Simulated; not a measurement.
The sulfur ion S3+, 13 electrons, occupied as [Ne] 3s2 3p1. Method: Dirac Kohn-Sham, LDA (Slater exchange, Perdew-Wang correlation), spin-unpolarised, spherical densities, point nucleus; open shells are shared between the two j in proportion to 2j + 1; computed with a radial shooting solver on a logarithmic mesh with Libxc functionals.

Normalised radial functions P(r) = r R(r) (large component), r in bohr:

| r | 3p3/2 |
|---|---|
| 0.003528 | 0.0005 |
| 0.004521 | 0.0009 |
| 0.005747 | 0.0014 |
| 0.007364 | 0.0023 |
| 0.009362 | 0.0037 |
| 0.012 | 0.0059 |
| 0.01537 | 0.0094 |
| 0.01954 | 0.0147 |
| 0.02504 | 0.0231 |
| 0.03184 | 0.0353 |
| 0.0408 | 0.0540 |
| 0.05186 | 0.0801 |
| 0.06646 | 0.1175 |
| 0.08449 | 0.1655 |
| 0.1083 | 0.2272 |
| 0.1376 | 0.2947 |
| 0.1764 | 0.3627 |
| 0.2242 | 0.4096 |
| 0.2873 | 0.4138 |
| 0.3682 | 0.3455 |
| 0.4681 | 0.1921 |
| 0.5998 | -0.0542 |
| 0.7625 | -0.3444 |
| 0.9771 | -0.6295 |
| 1.242 | -0.8088 |
| 1.592 | -0.8252 |
| 2.024 | -0.6732 |
| 2.593 | -0.4220 |
| 3.297 | -0.1999 |
| 4.224 | -0.0637 |
| 5.37 | -0.0135 |
| 6.882 | -0.0015 |

3p3/2: eigenvalue -40.367 eV, 1 radial node at r = 0.571 bohr, <r> = 1.66 bohr, 90 % of the charge inside 2.51 bohr.

Run time: the run behind this took 0.11 s (wall time) on one thread (processor not recorded).
